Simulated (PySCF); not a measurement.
# Exact simulation of a proton spin system

Molecule: `Nc1ccccc1Br`, C$_{6}$H$_{6}$BrN.

Geometry (Å), atoms numbered from 1 in this order:
```xyz
14

N     1.6323   -1.4196   -0.2879
C     0.2807   -1.2041   -0.2937
C    -0.6296   -2.2766   -0.2260
C    -2.0010   -2.0645   -0.1871
C    -2.5219   -0.7708   -0.2162
C    -1.6450    0.3082   -0.2877
C    -0.2714    0.0929   -0.3270
Br    0.8939    1.5832   -0.4369
H     2.2244   -0.6511   -0.5754
H     1.9582   -2.3425   -0.5358
H    -0.2325   -3.2950   -0.1980
H    -2.6722   -2.9250   -0.1337
H    -3.5993   -0.5989   -0.1857
H    -2.0217    1.3323   -0.3168
```

[PySCF 2.14.0 with density-fitted response routines: J: B3LYP/pcJ-1 (pcSseg-1 on Br) (spin–dipole term only in couplings to heteroatoms); PBE0/pcSseg-1 with gauge-including orbitals; geometry: PBE0-D3(BJ)/def2-SVP; one averaged value for each set of equivalent atoms; non-relativistic; a single conformation; in vacuum]

Chemical shifts δ = σref − σ; ¹H vs TMS, all at this level.

Shifts (ppm): H11 6.60, H12 7.14, H13 6.67, H14 7.42.
Couplings (Hz): H11–H12: 8.9; H11–H13: 1.2; H11–H14: 0.3; H12–H13: 8.2; H12–H14: 1.2; H13–H14: 9.2.

The 4-spin Hamiltonian (Zeeman plus full scalar coupling among like nuclei) was diagonalised exactly; lines are Lorentzian, 0.7 Hz wide, and the maxima above 3 % are listed with the tallest set to 100.

Task: Give the ¹H peak list of this spin system at 60 MHz.

Result: 
δ in ppm (height): 7.518 (25), 7.489 (41), 7.392 (14), 7.363 (37), 7.343 (59), 7.311 (18), 7.287 (17), 7.170 (53), 7.128 (24), 7.032 (50), 7.008 (39), 6.810 (31), 6.784 (53), 6.674 (73), 6.659 (84), 6.647 (100), 6.526 (44), 6.502 (39)

Task: And at 400 MHz?

Result: 
δ in ppm (height): 7.433 (90), 7.430 (92), 7.410 (94), 7.407 (98), 7.163 (51), 7.160 (50), 7.143 (68), 7.141 (82), 7.140 (81), 7.138 (67), 7.121 (60), 7.118 (59), 6.693 (57), 6.690 (61), 6.672 (59), 6.670 (100), 6.667 (65), 6.649 (49), 6.646 (53), 6.612 (100), 6.609 (94), 6.590 (93), 6.587 (87)

Task: Among coupled protons with different shifts, which pair is furthest from first order, and how does the field change that?

Result: H12 and H13: Δν/J is about 3.4 at 60 MHz (strongly coupled) and 22.9 at 400 MHz (close to first order). J in Hz doesn't depend on the field, while Δν in Hz grows in proportion to it.

Relativistic effects, spin–orbit coupling among them, are left out; they matter for Br and for the light atoms bonded to it. The OH or NH signal is concentration- and solvent-dependent in practice; the value given is the gas-phase one. Unscaled 3J(H,H) at this level run about 10 % above measured values.

Run times: of two timed runs behind this (inputs of 14 atoms), the shorter took 23 s of wall time and the longer 73 s, on one thread (processor not recorded). For example: PBE0/pcSseg-1 NMR shielding, 23 s.
